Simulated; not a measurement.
Reactions of CH$_{5}$FOSeSi (`FCO[SiH2][SeH]`).

Gas-phase electronic energies from the program, PBE0-D4/def2-TZVP geometries. CCSD(T)/CBS adds triple-zeta CCSD(T) − MP2 to the extrapolated MP2 energy (def2 sets, frozen cores). For Br, Ge, Se outer-core shells are correlated without core-valence functions, which leaves a few kJ/mol of doubt a bond. Scalar relativity is left out up to krypton. One conformer a species, not always the lowest.

(1) Order these by ΔE at CCSD(T)/CBS, lowest first. (Estimate.)
A. `FCO[SiH2][SeH]` + `C1=NC1` → `FCO[SiH3]` + `[SeH]C1=NC1`
B. `FCO[SiH2][SeH]` + `N[SiH2]C(=O)O` → `N[SiH2]C(=O)[SeH]` + `O[SiH2]OCF`
C. `FCO[SiH2][SeH]` + `[SiH3]C[SiH2]Br` → `[SiH3]C[SiH2][SeH]` + `FCO[SiH2]Br`
D. `FCO[SiH2][SeH]` + `O=CC[SiH3]` → `O=CC([SiH3])[SeH]` + `FCO[SiH3]`
E. `FCO[SiH2][SeH]` + H₂Se → `[SeH][SeH]` + `FCO[SiH3]`
F. `FCO[SiH2][SeH]` + `NB[SiH2]N` → `N[SiH2][SiH2][SeH]` + `NBOCF`
G. `FCO[SiH2][SeH]` + `[F][Ge]([F])([Cl])[Br]` → `[F][Ge]([F])([Cl])[SeH]` + `FCO[SiH2]Br`
H. `FCO[SiH2][SeH]` + `C[Se]P` → `P[Se][SiH2][SeH]` + `COCF`

Largest T1 diagnostic: 0.015, for `N[SiH2]C(=O)O`.

Answers

(1) F (-47.6 kJ/mol), G (-22.0 kJ/mol), B (-13.3 kJ/mol), C (+1.5 kJ/mol), H (+66.0 kJ/mol), E (+75.9 kJ/mol), A (+95.6 kJ/mol), D (+113.8 kJ/mol).

Wall-clock times of runs on species here (3 to 12 atoms): PBE0-D4/def2-TZVP relaxation (22 runs), 3.7 s to 3.4 min each; PBE0-D4/def2-TZVP vibrational analysis (13 runs), 4.5 s to 7.7 min each. They ran on 2 to 4 threads of various AMD EPYC, Arm Neoverse and Intel Xeon processors (where recorded). Some hosts were shared, and the program was a development build.
